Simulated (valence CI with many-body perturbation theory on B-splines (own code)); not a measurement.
**Lr⁷²⁺: key properties**

Method: configuration interaction combined with many-body perturbation theory (CI+MBPT): three valence electrons over a frozen Dirac-Fock core [Ar] 3d10, radial functions for each j: 11 s, 11 p, 10 d, 8 f, 5 g, 2 h, with the one-electron correlation potential Σ1 (screened to all orders), the two-electron term Σ2, the three-electron term Σ3, Breit, model QED; selected single and double excitations, second order for the rest, scaled by the run's own slope (own B-spline code, finite nucleus).

The last digits are not significant, and no measured levels were compared; by estimate large intervals hold to a few tenths of a per cent, small ones and those within an open d or f shell to about a per cent.

Levels are named by their leading jj configuration (3d3/2^4 stands for four electrons in 3d with j = 3/2), which in mixed levels can hold well under half, so a name can repeat and another be missing.

Rates and lifetimes use the calculated energies. Strong lines usually hold to 10 to 20 %, long lifetimes can be off by a factor of two.

Problem. What is the ground level?

Solution. (4s^2 4p1/2) J=1/2, composition 100 % 4s2.4p 2P°, g = 0.648.

Problem. Among levels below 2479.1 eV, which E1 lines absorb most strongly from the ground level?

Solution. to (4s^2 4d3/2) J=3/2 at 1.436 nm, f = 1.13; to (4s 4p1/2 4p3/2) J=3/2 at 1.582 nm, f = 0.588; to (4s 4p1/2 4p3/2) J=1/2 at 1.577 nm, f = 0.512.

Problem. What is the ionisation energy?

Solution. 6027.5 eV; NIST lists 6030 ± 70 eV (theoretical).

Problem. Where does the other parity begin?

Solution. At (4s 4p1/2^2) J=1/2, 182.9 eV.

Problem. How well does LS coupling describe the low levels?

Solution. Among the lowest 20 levels the leading LS term, summed over configurations, holds 64 % on average. For single configurations the figures are 64 % in LS and 98 % in jj coupling. Terms mix most in the J = 3/2 level at 1048.2 eV, where the leading one holds 33 %.

Time and hardware: the calculation behind this took 72 s of wall time on one thread of Intel Xeon 6975P-C (Granite Rapids). The host was shared with other jobs, which can slow a run.
